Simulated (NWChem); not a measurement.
System: GaH4OF; SMILES of its parts O.[F][GaH2]

NWChem input:

```
start job
memory heap 200 mb stack 900 mb global 1100 mb
geometry units angstroms noautosym nocenter noautoz
  Ga     0.409812    -0.299634     0.027843
  H      0.968142    -0.697495     1.438230
  H      1.098034    -0.352081    -1.389524
  F     -1.404286    -0.368191    -0.072783
  O     -0.117892     1.799628     0.183797
  H     -1.047579     1.473104     0.126949
  H      0.055638     2.255386    -0.657617
end
basis spherical
  * library def2-svpd
end
dft
  xc pbe0
  iterations 150
end
property
  response 1 0.1139
end
task dft property
```

All runs use the structure optimised with B3LYP/6-31G* (spherical d).

Field at 400 nm.

Q: Give the results of this calculation. (PBE0/def2-SVPD.) Quantities: isotropic polarisability (bohr³); anisotropy (bohr³).

A: 
| Property | Value |
|---|---|
| isotropic polarisability (bohr³) | 41.6 |
| anisotropy (bohr³) | 6.3 |
